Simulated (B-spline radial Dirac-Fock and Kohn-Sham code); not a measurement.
**Conversion-electron coefficients: Am, 500 keV**

Z = 95 (americium), transition energy 500 keV. Method: a Dirac-Hartree-Slater potential of the neutral atom with a Latter tail (no hole, which puts coefficients of high multipoles low close above an edge), finite nucleus with surface currents. Computed with an atomic code on a B-spline grid. Subshells that would emit electrons below 1 keV are left out.

Input file task.json (cfg lists n, l and occupation; rrms is the nuclear radius in fm):

```json
{"items": [{
  "Z": 95,
  "q": 0,
  "cfg": [[1, 0, 2], [2, 0, 2], [2, 1, 6], [3, 0, 2], [3, 1, 6], [3, 2, 10], [4, 0, 2], [4, 1, 6], [4, 2, 10], [4, 3, 14], [5, 0, 2], [5, 1, 6], [5, 2, 10], [5, 3, 7], [6, 0, 2], [6, 1, 6], [7, 0, 2]],
  "A": 243,
  "rrms": 5.9048,
  "do": "conversion",
  "gamma": [500],
  "edges": {"K": 124982.0, "L1": 23808.0, "L2": 22952.0, "L3": 18510.0, "M1": 6133.0, "M2": 5739.0, "M3": 4698.0, "M4": 4096.0, "M5": 3890.0, "N1": 1620.0, "N2": 1438.0, "N3": 1165.0, "N4": 880.0, "N5": 829.0, "N6": 461.0, "N7": 446.0, "O1": 365.0, "O2": 298.0, "O3": 219.0, "O4": 116.0, "O5": 106.0}
}]}
```

Command: `python xray2_run.py task.json out`

| subshell | electron energy (keV) | E1 | E2 | E4 | M1 | M3 |
| --- | --- | --- | --- | --- | --- | --- |
| K | 375.02 | 0.0120 | 0.0320 | 0.184 | 0.256 | 1.19 |
| L1 | 476.19 | 0.00171 | 0.00631 | 0.0902 | 0.0449 | 0.361 |
| L2 | 477.05 | 0.000368 | 0.00911 | 0.326 | 0.00618 | 0.0859 |
| L3 | 481.49 | 0.000185 | 0.00231 | 0.0481 | 0.000191 | 0.0646 |
| M1 | 493.87 | 0.000398 | 0.00157 | 0.0258 | 0.0108 | 0.0947 |
| M2 | 494.26 | 9.59e-05 | 0.00248 | 0.0941 | 0.00167 | 0.0245 |
| M3 | 495.30 | 5.11e-05 | 0.000669 | 0.0144 | 5.36e-05 | 0.0199 |
| M4 | 495.90 | 1.03e-06 | 9.69e-06 | 0.00115 | 1.19e-06 | 0.000381 |
| M5 | 496.11 | 1.18e-06 | 4.48e-06 | 0.000475 | 8.64e-07 | 5.61e-05 |
| total |  | 0.0150 | 0.0562 | 0.835 | 0.324 | 1.89 |

**Question.** For a pure M1 transition, what fraction of decays emits a photon?

**Answer.** 1/(1 + α) = 0.755 with the total α = 0.324; the total includes the outer subshells that are not listed.
